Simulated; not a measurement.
Born–Oppenheimer molecular dynamics of Cl$_{2}$H$_{4}$SSi (8 atoms, charge 0, multiplicity 1). It starts at the highest image of a converged band. Of that band: The profile has 2 maxima (images 1, 6) with wells between them (image 4): this band takes more than one step, which may be the mechanism or a detour left from its start path. Neighbouring images differ by up to 2.5 eV, so the band resolves the path poorly. A vibrational analysis at the climbing image gives one clearly imaginary mode, 1462i cm⁻¹: a first-order saddle point.

Computed with RKS BHLYP-D4/def2-SVP.

```yaml
ensemble: NVE (velocity Verlet)
time_step: 0.5 fs
steps_asked: 200
starting_velocities_drawn_for: 100 K
seed: 10041
```

First frame:

```xyz
8
Properties=species:S:1:pos:R:3
Si 0.287 0.170 0.016
H -0.293 0.134 1.616
Cl 2.159 -0.476 -0.603
Cl -0.901 1.348 -1.183
H -0.410 -1.126 -0.087
S 1.202 2.172 1.059
H 2.274 1.580 1.611
H 0.182 0.993 1.690
```

(1) What does the run give?

(2) What happens to the structure?

(3) How do temperature and energy run in time?

Results:

(1) All steps were run.

```json
{
 "steps done": "200",
 "time covered": "100 fs",
 "mean temperature over the second half": "2561 K",
 "spread of the potential energy over the second half": "22.2 meV per atom",
 "mean potential energy of the second half above the start": "-238.7 meV per atom"
}
```

The conserved energy stayed within 0.41 meV per atom of its start (net change -0.11 meV per atom), so the integration is sound. The kinetic energy rose, since the run started high on the potential surface and went downhill. It ends in pieces (Cl2H2Si + H2S), so much of that is their flight and rotation, not heat. A run of 0.1 ps of so small a system gives no equilibrium averages. The orbitals stay closed-shell, which can raise the energy where a bond breaks towards radicals; this wasn't checked here.

(2) Between its relaxed ends the band would form Si1–S6, H2–H8 and break Si1–H2, S6–H8. These pairs go: Si1–S6 2.44 → 5.26 Å, H2–H8 0.98 → 4.40 Å, Si1–H2 1.70 → 1.39 Å, S6–H8 1.68 → 1.27 Å. In the last frame they stand as before the step (other bonds may differ from the relaxed reactants and products). It ends as Cl2H2Si + H2S. Pairs count as bonded within 1.25 times the sum of covalent radii (0.12 Å more for H–H). Another seed would give other details.

(3) 
| time (fs) | T (K) | potential energy less start (eV) | conserved less start (meV/atom) |
| --- | --- | --- | --- |
| 0.0 | 100 | 0.000 | 0.00 |
| 8.0 | 313 | -0.164 | 0.08 |
| 16.0 | 1508 | -1.094 | -0.36 |
| 24.0 | 2243 | -1.664 | -0.31 |
| 32.0 | 2249 | -1.667 | 0.00 |
| 40.0 | 2730 | -2.042 | -0.24 |
| 48.0 | 2554 | -1.905 | -0.27 |
| 56.0 | 2307 | -1.711 | 0.02 |
| 64.0 | 2755 | -2.057 | 0.20 |
| 72.0 | 2699 | -2.016 | -0.03 |
| 80.0 | 2277 | -1.689 | -0.08 |
| 88.0 | 2592 | -1.933 | 0.03 |
| 96.0 | 2414 | -1.794 | 0.01 |

Run time: 7 min on 2 threads of Arm Neoverse V1 (shared host), peak memory 0.2 GiB.
